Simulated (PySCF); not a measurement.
Isomers of C5H12N2O2Si.

All values: PBE0/pcSseg-1 (PySCF) at GFN2-xTB geometries, gas phase, one conformer each.

(1) Rank by HOMO energy, highest first.
A. `[CH2:1]=[C:2]([O:3][SiH2:4][N:5]([CH3:6])[CH3:7])[C:8]([NH2:9])=[O:10]` with C1–C2–O3–Si4 -5°, C2–O3–Si4–N5 180°, O3–Si4–N5–C6 -44°, C1–C2–C8–N9 173°, C2–C8–N9–H -178° and -3°
B. `[CH3:1][C:2](=[O:3])[CH2:4][O:5][SiH:6]1[NH:7][CH2:8][CH2:9][NH:10]1` with C1–C2–C4–O5 168°, C2–C4–O5–Si6 29°, C4–O5–Si6–N7 -96°, O5–Si6–N7–C8 -134°, Si6–N7–C8–C9 38°, N7–C8–C9–N10 -36°, C8–C9–N10–Si6 19°
C. `[CH3:1][C:2](=[O:3])[CH2:4][CH2:5][NH:6][C:7](=[O:8])[SiH2:9][NH2:10]` with C1–C2–C4–C5 -158°, C2–C4–C5–N6 -172°, C4–C5–N6–C7 -84°, C5–N6–C7–O8 -3°, N6–C7–Si9–N10 22°
D. `[CH3:1][O:2][C:3](=[O:4])[C@H:5]1[CH2:6][CH2:7][Si:8]1([NH2:9])[NH2:10]` with C1–O2–C3–O4 -1°, O2–C3–C5–C6 156°, C7–Si8–N9–H -85° and 54°, C7–Si8–N10–H 69° and -157°, C3–C5–C6–C7 123°, C5–C6–C7–Si8 -10°, C6–C7–Si8–N9 -97°, C3–C5–Si8–C7 -125°
E. `[CH3:1][O:2][Si@H:3]1[N:4]([CH3:5])[CH2:6][CH2:7][N:8]1[CH:9]=[O:10]` with C1–O2–Si3–N4 179°, C7–N8–C9–O10 -177°, O2–Si3–N4–C5 -59°, Si3–N4–C6–C7 9°, N4–C6–C7–N8 -23°, C6–C7–N8–C9 -154°

(2) Rank by the highest IAO charge on any atom, lowest value first.
A. `[CH3:1][O:2][Si@H:3]1[NH:4][CH2:5][CH2:6][N:7]1[C:8]([CH3:9])=[O:10]` with C1–O2–Si3–N4 173°, C6–N7–C8–C9 5°, O2–Si3–N4–C5 110°, Si3–N4–C5–C6 24°, N4–C5–C6–N7 -29°, C5–C6–N7–C8 -166°
B. `[CH2:1]=[C:2]([O:3][SiH2:4][N:5]([CH3:6])[CH3:7])[C:8]([NH2:9])=[O:10]` with C1–C2–O3–Si4 -5°, C2–O3–Si4–N5 180°, O3–Si4–N5–C6 -44°, C1–C2–C8–N9 173°, C2–C8–N9–H -178° and -3°
C. `[CH3:1][CH2:2][O:3][Si:4]1([CH:5]=[O:6])[NH:7][CH2:8][CH2:9][NH:10]1` with C1–C2–O3–Si4 -58°, C2–O3–Si4–C5 -36°, O3–Si4–C5–O6 31°, O3–Si4–N7–C8 -107°, Si4–N7–C8–C9 -30°, N7–C8–C9–N10 38°, C8–C9–N10–Si4 -30°
D. `[CH3:1][C:2](=[O:3])[O:4][C@@H:5]1[CH2:6][CH2:7][Si:8]1([NH2:9])[NH2:10]` with C1–C2–O4–C5 -178°, C2–O4–C5–C6 156°, C7–Si8–N9–H 46° and 176°, C7–Si8–N10–H 107° and -32°, O4–C5–C6–C7 -139°, C5–C6–C7–Si8 18°, C6–C7–Si8–N9 -137°, O4–C5–Si8–C7 133°
E. `[CH3:1][C:2](=[O:3])[CH2:4][O:5][SiH:6]1[NH:7][CH2:8][CH2:9][NH:10]1` with C1–C2–C4–O5 168°, C2–C4–O5–Si6 29°, C4–O5–Si6–N7 -96°, O5–Si6–N7–C8 -134°, Si6–N7–C8–C9 38°, N7–C8–C9–N10 -36°, C8–C9–N10–Si6 19°
F. `[CH3:1][C:2](=[O:3])[CH2:4][CH2:5][NH:6][C:7](=[O:8])[SiH2:9][NH2:10]` with C1–C2–C4–C5 -158°, C2–C4–C5–N6 -172°, C4–C5–N6–C7 -84°, C5–N6–C7–O8 -3°, N6–C7–Si9–N10 22°

(3) Rank by LUMO energy, highest first.
A. `[CH3:1][C:2](=[O:3])[CH2:4][O:5][SiH:6]1[NH:7][CH2:8][CH2:9][NH:10]1` with C1–C2–C4–O5 168°, C2–C4–O5–Si6 29°, C4–O5–Si6–N7 -96°, O5–Si6–N7–C8 -134°, Si6–N7–C8–C9 38°, N7–C8–C9–N10 -36°, C8–C9–N10–Si6 19°
B. `[CH2:1]=[C:2]([O:3][SiH2:4][N:5]([CH3:6])[CH3:7])[C:8]([NH2:9])=[O:10]` with C1–C2–O3–Si4 -5°, C2–O3–Si4–N5 180°, O3–Si4–N5–C6 -44°, C1–C2–C8–N9 173°, C2–C8–N9–H -178° and -3°
C. `[CH3:1][C:2](=[O:3])[O:4][C@@H:5]1[CH2:6][CH2:7][Si:8]1([NH2:9])[NH2:10]` with C1–C2–O4–C5 -178°, C2–O4–C5–C6 156°, C7–Si8–N9–H 46° and 176°, C7–Si8–N10–H 107° and -32°, O4–C5–C6–C7 -139°, C5–C6–C7–Si8 18°, C6–C7–Si8–N9 -137°, O4–C5–Si8–C7 133°
D. `[CH3:1][C:2](=[O:3])[CH2:4][CH2:5][NH:6][C:7](=[O:8])[SiH2:9][NH2:10]` with C1–C2–C4–C5 -158°, C2–C4–C5–N6 -172°, C4–C5–N6–C7 -84°, C5–N6–C7–O8 -3°, N6–C7–Si9–N10 22°
E. `[CH3:1][CH2:2][O:3][Si:4]1([CH:5]=[O:6])[NH:7][CH2:8][CH2:9][NH:10]1` with C1–C2–O3–Si4 -58°, C2–O3–Si4–C5 -36°, O3–Si4–C5–O6 31°, O3–Si4–N7–C8 -107°, Si4–N7–C8–C9 -30°, N7–C8–C9–N10 38°, C8–C9–N10–Si4 -30°
F. `[CH3:1][O:2][Si@H:3]1[N:4]([CH3:5])[CH2:6][CH2:7][N:8]1[CH:9]=[O:10]` with C1–O2–Si3–N4 179°, C7–N8–C9–O10 -177°, O2–Si3–N4–C5 -59°, Si3–N4–C6–C7 9°, N4–C6–C7–N8 -23°, C6–C7–N8–C9 -154°

Results:

(1) B (-5.87 eV), E (-6.42 eV), A (-6.68 eV), C (-6.83 eV), D (-7.10 eV).

(2) F (+0.847 e), B (+1.107 e), D (+1.259 e), E (+1.284 e), A (+1.314 e), C (+1.364 e).

(3) C (0.63 eV), F (0.45 eV), D (-0.38 eV), B (-0.70 eV), A (-0.96 eV), E (-1.28 eV).

All values together:

```json
{"SMILES": "CC(=O)CCNC(=O)[SiH2]N", "μ (D)": "3.89", "HOMO (eV)": "-6.83", "LUMO (eV)": "-0.38", "lowest IAO charge (e)": "-0.847 (N)", "highest IAO charge (e)": "+0.847 (Si)", "lowest Hirshfeld charge (e)": "-0.313 (N)", "highest Hirshfeld charge (e)": "+0.369 (Si)"}
{"SMILES": "CC(=O)CO[SiH]1NCCN1", "μ (D)": "3.83", "HOMO (eV)": "-5.87", "LUMO (eV)": "-0.96", "lowest IAO charge (e)": "-0.716 (N)", "highest IAO charge (e)": "+1.284 (Si)", "lowest Hirshfeld charge (e)": "-0.269 (N)", "highest Hirshfeld charge (e)": "+0.399 (Si)"}
{"SMILES": "CO[Si@H]1NCCN1C(C)=O", "μ (D)": "3.04", "HOMO (eV)": "-6.65", "LUMO (eV)": "0.61", "lowest IAO charge (e)": "-0.702 (N)", "highest IAO charge (e)": "+1.314 (Si)", "lowest Hirshfeld charge (e)": "-0.274 (O)", "highest Hirshfeld charge (e)": "+0.453 (Si)"}
{"SMILES": "C=C(O[SiH2]N(C)C)C(N)=O", "μ (D)": "4.67", "HOMO (eV)": "-6.68", "LUMO (eV)": "-0.70", "lowest IAO charge (e)": "-0.591 (O)", "highest IAO charge (e)": "+1.107 (Si)", "lowest Hirshfeld charge (e)": "-0.295 (O)", "highest Hirshfeld charge (e)": "+0.424 (Si)"}
{"SMILES": "CC(=O)O[C@@H]1CC[Si]1(N)N", "μ (D)": "0.83", "HOMO (eV)": "-6.61", "LUMO (eV)": "0.63", "lowest IAO charge (e)": "-0.848 (N)", "highest IAO charge (e)": "+1.259 (Si)", "lowest Hirshfeld charge (e)": "-0.321 (N)", "highest Hirshfeld charge (e)": "+0.430 (Si)"}
{"SMILES": "COC(=O)[C@H]1CC[Si]1(N)N", "μ (D)": "2.66", "HOMO (eV)": "-7.10", "LUMO (eV)": "0.63", "lowest IAO charge (e)": "-0.852 (N)", "highest IAO charge (e)": "+1.265 (Si)", "lowest Hirshfeld charge (e)": "-0.323 (N)", "highest Hirshfeld charge (e)": "+0.455 (Si)"}
{"SMILES": "CCO[Si]1(C=O)NCCN1", "μ (D)": "2.00", "HOMO (eV)": "-6.43", "LUMO (eV)": "-1.28", "lowest IAO charge (e)": "-0.703 (N)", "highest IAO charge (e)": "+1.364 (Si)", "lowest Hirshfeld charge (e)": "-0.258 (N)", "highest Hirshfeld charge (e)": "+0.462 (Si)"}
{"SMILES": "CO[Si@H]1N(C)CCN1C=O", "μ (D)": "3.26", "HOMO (eV)": "-6.42", "LUMO (eV)": "0.45", "lowest IAO charge (e)": "-0.635 (O)", "highest IAO charge (e)": "+1.312 (Si)", "lowest Hirshfeld charge (e)": "-0.274 (O)", "highest Hirshfeld charge (e)": "+0.458 (Si)"}
```

Conformers: `[CH3:1][C:2](=[O:3])[CH2:4][CH2:5][NH:6][C:7](=[O:8])[SiH2:9][NH2:10]` with C1–C2–C4–C5 -158°, C2–C4–C5–N6 -172°, C4–C5–N6–C7 -84°, C5–N6–C7–O8 -3°, N6–C7–Si9–N10 22°; `[CH3:1][C:2](=[O:3])[CH2:4][O:5][SiH:6]1[NH:7][CH2:8][CH2:9][NH:10]1` with C1–C2–C4–O5 168°, C2–C4–O5–Si6 29°, C4–O5–Si6–N7 -96°, O5–Si6–N7–C8 -134°, Si6–N7–C8–C9 38°, N7–C8–C9–N10 -36°, C8–C9–N10–Si6 19°; `[CH3:1][O:2][Si@H:3]1[NH:4][CH2:5][CH2:6][N:7]1[C:8]([CH3:9])=[O:10]` with C1–O2–Si3–N4 173°, C6–N7–C8–C9 5°, O2–Si3–N4–C5 110°, Si3–N4–C5–C6 24°, N4–C5–C6–N7 -29°, C5–C6–N7–C8 -166°; `[CH2:1]=[C:2]([O:3][SiH2:4][N:5]([CH3:6])[CH3:7])[C:8]([NH2:9])=[O:10]` with C1–C2–O3–Si4 -5°, C2–O3–Si4–N5 180°, O3–Si4–N5–C6 -44°, C1–C2–C8–N9 173°, C2–C8–N9–H -178° and -3°; `[CH3:1][C:2](=[O:3])[O:4][C@@H:5]1[CH2:6][CH2:7][Si:8]1([NH2:9])[NH2:10]` with C1–C2–O4–C5 -178°, C2–O4–C5–C6 156°, C7–Si8–N9–H 46° and 176°, C7–Si8–N10–H 107° and -32°, O4–C5–C6–C7 -139°, C5–C6–C7–Si8 18°, C6–C7–Si8–N9 -137°, O4–C5–Si8–C7 133°; `[CH3:1][O:2][C:3](=[O:4])[C@H:5]1[CH2:6][CH2:7][Si:8]1([NH2:9])[NH2:10]` with C1–O2–C3–O4 -1°, O2–C3–C5–C6 156°, C7–Si8–N9–H -85° and 54°, C7–Si8–N10–H 69° and -157°, C3–C5–C6–C7 123°, C5–C6–C7–Si8 -10°, C6–C7–Si8–N9 -97°, C3–C5–Si8–C7 -125°; `[CH3:1][CH2:2][O:3][Si:4]1([CH:5]=[O:6])[NH:7][CH2:8][CH2:9][NH:10]1` with C1–C2–O3–Si4 -58°, C2–O3–Si4–C5 -36°, O3–Si4–C5–O6 31°, O3–Si4–N7–C8 -107°, Si4–N7–C8–C9 -30°, N7–C8–C9–N10 38°, C8–C9–N10–Si4 -30°; `[CH3:1][O:2][Si@H:3]1[N:4]([CH3:5])[CH2:6][CH2:7][N:8]1[CH:9]=[O:10]` with C1–O2–Si3–N4 179°, C7–N8–C9–O10 -177°, O2–Si3–N4–C5 -59°, Si3–N4–C6–C7 9°, N4–C6–C7–N8 -23°, C6–C7–N8–C9 -154°.

Run times: 8 timed runs behind this (PBE0/pcSseg-1 NMR shielding; inputs of 22 atoms) needed 58 s to 2.9 min of wall time each (median 73 s), on one thread of various Arm Neoverse and Intel Xeon processors. The hosts were shared with other jobs, which can slow a run.
